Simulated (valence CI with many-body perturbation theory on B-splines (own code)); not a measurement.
# Energy levels of Ac LXVIII

Calculated by configuration interaction combined with many-body perturbation theory (CI+MBPT): four valence electrons over a frozen Dirac-Fock core [Ar], a basis of 7 s, 7 p, 8 d, 6 f, 4 g, 1 h functions for each j, with the one-electron correlation potential Σ1 (screened to all orders), the two-electron term Σ2, the three-electron term Σ3, Breit, model QED; selected single and double excitations, second order for the rest, scaled by the run's own slope (own B-spline code, finite nucleus).

The last digits are not significant, and no measured levels were compared; by estimate large intervals hold to a few tenths of a per cent, small ones and those within an open d or f shell to about a per cent. Excitations out of the core, of the other parity, are not computed and may begin above about 310 eV (a cautious bound); beyond it only levels of the ground parity were kept, without lifetimes. Only levels of the ground parity were solved; by the run's estimate the other parity begins above the list, which can be wrong where configurations are misplaced.

Levels 1 to 31 of 31, with energies above the lowest level, (3d3/2^4) J=0. "Leading %" is the weight of the configuration and term that name the level; weights of strongly mixed levels are sums over their largest components and can fall short. In the jj column 3d3/2^4 stands for four electrons in 3d with j = 3/2.

```tsv
No.	Configuration	Term	J	E (× 10³ cm⁻¹)	Leading %	g	Leading jj	Second component
1	3d4	3P	0	0.00	62		3d3/2^4 (100 %)	22 % 3d4 5D
2	3d4	5D	1	1313.8	53	1.484	3d3/2^3 3d5/2 (100 %)	47 % 3d4 3P
3	3d4	3F	4	1425.4	27	1.042	3d3/2^3 3d5/2 (100 %)	27 % 3d4 1G
4	3d4	5D	2	1476.0	24	1.160	3d3/2^3 3d5/2 (99 %)	21 % 3d4 1D
5	3d4	3F	3	1506.2	32	1.082	3d3/2^3 3d5/2 (99 %)	20 % 3d4 3G
6	3d4	5D	2	2708.6	61	1.330	3d3/2^2 3d5/2^2 (99 %)	14 % 3d4 3P
7	3d4	5D	0	2715.8	68		3d3/2^2 3d5/2^2 (100 %)	25 % 3d4 1S
8	3d4	3H	4	2737.7	41	1.122	3d3/2^2 3d5/2^2 (100 %)	31 % 3d4 5D
9	3d4	5D	3	2763.2	48	1.186	3d3/2^2 3d5/2^2 (99 %)	26 % 3d4 3G
10	3d4	3H	5	2786.8	65	1.073	3d3/2^2 3d5/2^2 (100 %)	35 % 3d4 3G
11	3d4	1I	6	2810.0	56	1.054	3d3/2^2 3d5/2^2 (100 %)	44 % 3d4 3H
12	3d4	3D	1	2860.3	46	1.017	3d3/2^2 3d5/2^2 (99 %)	37 % 3d4 3P
13	3d4	3F	3	2874.8	44	1.030	3d3/2^2 3d5/2^2 (100 %)	24 % 3d4 3G
14	3d4	3G	4	2882.1	50	1.022	3d3/2^2 3d5/2^2 (100 %)	42 % 3d4 1G
15	3d4	3F	2	2907.6	34	1.058	3d3/2^2 3d5/2^2 (99 %)	29 % 3d4 3P
16	3d4	3F	2	3040.9	56	0.942	3d3/2^2 3d5/2^2 (99 %)	27 % 3d4 3P
17	3d4	3F	4	3093.5	65	1.160	3d3/2^2 3d5/2^2 (100 %)	30 % 3d4 1G
18	3d4	1D	2	3239.5	53	1.080	3d3/2^2 3d5/2^2 (99 %)	24 % 3d4 3P
19	3d4	1S	0	3428.4	58		3d3/2^2 3d5/2^2 (97 %)	41 % 3d4 3P
20	3d4	5D	4	4138.8	44	1.172	3d3/2 3d5/2^3 (99 %)	24 % 3d4 3H
21	3d4	3F	3	4154.1	39	1.221	3d3/2 3d5/2^3 (99 %)	38 % 3d4 5D
22	3d4	3D	1	4209.6	42	1.065	3d3/2 3d5/2^3 (99 %)	30 % 3d4 3P
23	3d4	3H	6	4211.0	56	1.076	3d3/2 3d5/2^3 (100 %)	44 % 3d4 1I
24	3d4	3G	5	4212.2	65	1.124	3d3/2 3d5/2^3 (100 %)	35 % 3d4 3H
25	3d4	3F	2	4303.1	45	1.042	3d3/2 3d5/2^3 (99 %)	35 % 3d4 3P
26	3d4	3D	3	4320.2	37	1.076	3d3/2 3d5/2^3 (100 %)	29 % 3d4 1F
27	3d4	1S	0	4396.2	64		3d3/2 3d5/2^3 (96 %)	30 % 3d4 3P
28	3d4	1G	4	4478.5	60	1.043	3d3/2 3d5/2^3 (99 %)	25 % 3d4 3F
29	3d4	3F	3	4482.4	63	1.048	3d3/2 3d5/2^3 (100 %)	33 % 3d4 1F
30	3d4	3P	1	4489.8	85	1.366	3d3/2 3d5/2^3 (100 %)	12 % 3d4 3D
31	3d4	1D	2	4519.4	52	1.105	3d3/2 3d5/2^3 (98 %)	26 % 3d4 3P
```

The ionisation energy to 3d3 2D_3/2 of the next ion comes out as 7950.9 eV (NIST: 7950 ± 40 eV (theoretical)). All 31 levels together are meant to be complete up to 2498.8 × 10³ cm⁻¹.

The calculation behind this took 22 s of wall time on one thread of Intel Xeon at 2.3 GHz. The host was shared with other jobs, which can slow a run.
